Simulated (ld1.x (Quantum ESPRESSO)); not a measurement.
**Building the PAW potential for hydrogen (PBEsol, non-relativistic).**

The input file (ld1.x (Quantum ESPRESSO) 7.5):

```
&input
   title='H', zed=1., rel=0, dft='PBESOL', iswitch=3,
   config='1s1 2p-2',
   nld=2, rlderiv=0.80, eminld=-2.0, emaxld=5.0, deld=0.02
 /
 &inputp
   pseudotype=3, lpaw=.true., tm=.true., lloc=-2, rcloc=0.70,
   nlcc=.false.,
   which_augfun='PSQ', rmatch_augfun_nc=.true.,
   file_pseudopw='H.UPF', file_wfcaegen='ae.wfc', file_wfcncgen='nc.wfc', file_beta='beta', file_chi='chi', file_wfcusgen='us.wfc'
 /
4
1S  1  0   1.00   0.00  0.55  0.70  0.0
1S  1  0   0.00   1.55  0.55  0.70  0.0
2P  2  1  -2.00   0.20  0.50  0.60  0.0
2P  2  1  -2.00   2.85  0.50  0.60  0.0
 &test
   configts(1)='1s1'
 /
```

Command:

```bash
ld1.x < H.in > H.out
```

The program printed (shortened: banner, matrices, multipoles, cross overlaps and the repeated all-electron block are left out):

```
Program LD1 v.7.5
     --------------------------- All-electron run ----------------------------

     H

     atomic number is  1.00
     dft =PBESOL   lsd =0 sic =0 latt =0  beta=0.20 tr2=1.0E-14
     Exchange-correlation= PBESOL
                           (   1   4  10   8   0   0   0)
     mesh = 929 r(mesh) =  99.48432 a.u. xmin = -7.00 dx = 0.01250
     1 Ry =  13.60569312 eV

     n l     nl                  e(Ry)          e(Ha)          e(eV)
     1 0     1S 1( 1.00)        -0.4654        -0.2327        -6.3319

     final scf error:  4.6E-15 reached in  23 iterations

     Etot =      -0.899797 Ry,      -0.449899 Ha,     -12.242368 eV

     Ekin =       0.871690 Ry,       0.435845 Ha,      11.859952 eV
     Encl =      -1.865425 Ry,      -0.932712 Ha,     -25.380399 eV
     Eh   =       0.573302 Ry,       0.286651 Ha,       7.800169 eV
     Exc  =      -0.479365 Ry,      -0.239682 Ha,      -6.522090 eV

     normalization and overlap integrals

     s(1S/1S) =  1.000000  <r> =   1.6518  <r2> =    3.7266  r(max) =   1.0513

     ------------------------ End of All-electron run ------------------------

     --------------------- Generating PAW atomic setup --------------------

      Generating local potential from pseudized AE potential:
      Matching radius rcloc =   0.7000
      Enforcing V''(0)=0 (lloc=-2)

      Local pseudo, rcloc= 0.705 Estimated cut-off energy=    57.52 Ry

      Computing core charge for PAW:
      Integrated core pseudo-charge :   0.00
      Wfc-us  1S rcutus= 0.705  Estimated cut-off energy=    86.93 Ry
      Wfc-us  1S rcutus= 0.705  Estimated cut-off energy=    91.39 Ry
      Wfc-us  2P rcutus= 0.607  Estimated cut-off energy=   183.79 Ry
      Wfc-us  2P rcutus= 0.607  Estimated cut-off energy=   186.29 Ry

     Required augmentation: PSQ   radius:    0.700000

     Q pseudized with Bessel functions
     Expected ecutrho=    1046.9119 due to l1=  1   l2=  1

     Estimated PAW energy =   -0.899797 Ryd

     ------------------- End of pseudopotential generation -------------------

     Computing logarithmic derivative in   0.80354
     Computing logarithmic derivative in   0.80354
     Computing the partial wave expansion
     R is outside the sphere for l=    0 j= 0.00
     R is outside the sphere for l=    0 j= 0.00
     R is outside the sphere for l=    1 j= 0.00
     R is outside the sphere for l=    1 j= 0.00

     ---------------------- Testing the pseudopotential ----------------------

     H

     atomic number is  1.00   valence charge is  1.00
     dft = SLA  PW   PSX  PSC   lsd =0 sic =0 latt =0  beta=0.20 tr2=1.0E-14
     mesh = 929 r(mesh) =  99.48432 xmin = -7.00 dx = 0.01250

     n l     nl             e AE (Ry)        e PS (Ry)    De AE-PS (Ry)
     1 0     1S   1( 1.00)       -0.46539       -0.46539        0.00000

     eps = 1.4E-16  iter =  1

     Etot =      -0.899797 Ry,      -0.449899 Ha,     -12.242368 eV
     Etotps =    -0.899797 Ry,      -0.449899 Ha,     -12.242368 eV

     Ekin =       0.871691 Ry,       0.435846 Ha,      11.859963 eV
     Encl =      -1.865426 Ry,      -0.932713 Ha,     -25.380410 eV
     Ehrt =       0.573302 Ry,       0.286651 Ha,       7.800169 eV
     Ecxc =      -0.479365 Ry,      -0.239682 Ha,      -6.522090 eV

     ---------------------- End of pseudopotential test ----------------------
```

Generation and configuration tests took about 0.43 s on one core of a shared server CPU.

Transferability test of the new file with ld1.x, input:

```
&input
   title='H', zed=1., rel=0, dft='PBESOL', iswitch=2,
   config='1s1 2p-2'
 /
 &test
   file_pseudo='H.UPF', nconf=2,
   configts(1)='1s1',
   configts(2)='1s0.5'
 /
```

```bash
ld1.x < H.test.in > H.test.out
```

Pseudopotential blocks of its output, shortened (energy terms left out):

```
     ---------------------- Testing the pseudopotential ----------------------

     n l     nl             e AE (Ry)        e PS (Ry)    De AE-PS (Ry)
     1 0     1S   1( 1.00)       -0.46539       -0.46539        0.00000

     eps = 7.3E-16  iter =  1

     Etot =      -0.899797 Ry,      -0.449899 Ha,     -12.242366 eV
     Etotps =    -0.899797 Ry,      -0.449899 Ha,     -12.242368 eV

     ---------------------- End of pseudopotential test ----------------------

          ---------------------- Testing the pseudopotential ----------------------

     n l     nl             e AE (Ry)        e PS (Ry)    De AE-PS (Ry)
     1 0     1S   1( 0.50)       -0.91308       -0.91308        0.00000

     eps = 4.3E-15  iter =  4

     Etot =      -0.557477 Ry,      -0.278739 Ha,      -7.584864 eV
     Etotps =    -0.557477 Ry,      -0.278739 Ha,      -7.584865 eV
     dEtot_ae =       0.342320 Ry
     dEtot_ps =       0.342320 Ry,   Delta E=      -0.000000 Ry

     ---------------------- End of pseudopotential test ----------------------
```
